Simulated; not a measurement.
Consider the cleavage of the Al–Si bond: `CO[SiH2][AlH2]` + `NBO` → `OB[NH][AlH2]` + `CO[SiH3]`.

Gas-phase electronic energies from the program, PBE0-D4/def2-TZVP geometries. CCSD(T)/CBS adds triple-zeta CCSD(T) − MP2 to the extrapolated MP2 energy (def2 sets, frozen cores). This one scheme is used for every species. DFT in def2-TZVPP. One conformer a species, not always the lowest.

`CO[SiH2][AlH2]`:

```xyz
11

C     1.194    1.172   -1.310
O     0.620    0.034   -0.710
Si   -0.457    0.164    0.539
Al   -1.163   -2.091    1.219
H     1.861    0.842   -2.108
H     1.778    1.754   -0.586
H     0.428    1.826   -1.743
H     0.172    0.924    1.668
H    -1.618    1.015    0.114
H    -0.612   -3.398    0.505
H    -2.204   -2.242    2.412
```

`NBO`:

Z-matrix (Å, degrees):
```
N
B 1 1.397
H 1 1.003 2 122.7
H 1 1.006 2 122.6 3 -180.0
O 2 1.371 1 118.7 3 -180.0
H 2 1.202 1 119.9 3 -0.0
H 5 0.957 2 112.5 1 -180.0
```

`OB[NH][AlH2]`:

Z-matrix (Å, degrees):
```
B
N 1 1.428
O 1 1.364 2 123.1
H 1 1.199 2 120.7 3 -180.0
Al 2 1.788 1 128.4 3 -0.0
H 2 1.010 1 113.2 3 180.0
H 3 0.963 1 114.3 2 0.0
H 5 1.578 2 120.2 1 180.0
H 5 1.587 2 115.5 1 -0.0
```

`CO[SiH3]`:

Cartesian coordinates in Å:
```
C 0.567 0.162 1.227
O -0.441 -0.468 0.472
Si -0.615 -0.220 -1.142
H 1.567 -0.107 0.866
H 0.474 -0.167 2.263
H 0.468 1.253 1.200
H -1.764 -1.049 -1.573
H 0.618 -0.622 -1.877
H -0.874 1.218 -1.435
```

CCSD(T)/CBS gives -94.9 kJ/mol.

Q: Another level gave -95.3 kJ/mol. Which?
A. PBE0-D4/def2-TZVPP
B. RPA@PBE/def2-TZVPP
C. LC-ωPBE/def2-TZVPP
D. ωB97X-V/def2-TZVPP

A: B. RPA@PBE/def2-TZVPP -95.3, PBE0-D4 -78.6, ωB97X-V -90.3, LC-ωPBE -83.7 kJ/mol.

Largest T1 diagnostic among the species: 0.012.

From BLYP to BHLYP (50 % exact exchange), in def2-TZVPP and without D4, ΔE moves by −9.0 kJ/mol. Leaving LDA and LC-ωPBE aside and taking each functional with its dispersion term where it has one, the values, not all of them listed here, spread over 22.7 kJ/mol, from ωB97M-V to PBE-D4. LDA lies −5.3 kJ/mol from PBE without D4.

CCSD(T)/CBS has its own doubt, a few kJ/mol and more with outer-core shells, so smaller differences from it don't rank the levels.

Wall times of runs on species here (7 to 11 atoms): PBE-D4/def2-TZVPP single point (4 runs), 1.5 to 4 s each; PBE0-D4/def2-TZVPP single point (4 runs), 1.8 to 4.8 s each; wB97X-V/def2-TZVPP single point (4 runs), 3.9 to 14 s each; wB97M-V/def2-TZVPP single point (4 runs), 5 to 20 s each; PBE0-D4/def2-TZVP relaxation (4 runs), 15 to 75 s each; PBE0-D4/def2-TZVP vibrational analysis (4 runs), 62 s to 3.5 min each. They ran on 2 threads of Arm Neoverse V1 or Arm Neoverse V2 (where recorded). Some hosts were shared with other jobs. The program was a development build.
